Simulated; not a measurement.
Valence configurations of Db3+ (all share [Rn]). Calculated with a radial shooting solver on a logarithmic mesh with Libxc functionals: Dirac Kohn-Sham, PBE, spin-unpolarised, spherical densities, finite nucleus; open shells fill j = l - 1/2 first; Fermi nuclear charge, rms radius 5.96 fm (estimated from 0.836 A^(1/3) + 0.57 fm). Energies are relative to 5f14 6d2; eigenvalues in eV.

valence	E (eV)	e(5f5/2)	e(5f7/2)	e(6d3/2)	e(7p1/2)	e(7s1/2)
5f14 6d2	0.000	-51.500	-48.159	-27.994	-	-
5f14 6d1 7s1	0.022	-53.825	-50.477	-29.529	-	-29.265
5f14 6d1.5 7p0.5	3.171	-53.170	-49.824	-29.151	-22.577	-
5f14 6d1 7p1	6.574	-54.858	-51.507	-30.313	-23.276	-
5f13.5 6d2.5	10.549	-54.260	-50.860	-28.823	-	-
5f13.5 6d2 7s0.5	10.695	-55.432	-52.029	-29.599	-	-29.182
5f13 6d3	22.041	-57.035	-53.576	-29.638	-	-
5f13 6d2 7p1	29.651	-60.454	-56.986	-32.008	-23.907	-
5f12 6d4	47.915	-62.628	-59.052	-31.226	-	-
5f10 6d4 7s2	118.92	-79.282	-75.457	-37.782	-	-33.455

NIST lists [Rn] 5f14 6d2 as the ground configuration; this level of theory agrees among the configurations tried. The energies are those of spherical spin-averaged densities, not of single terms.

Timing: 10 timed runs behind this needed 0.27 to 0.29 s of wall time each (median 0.29 s), on one thread (processor not recorded).
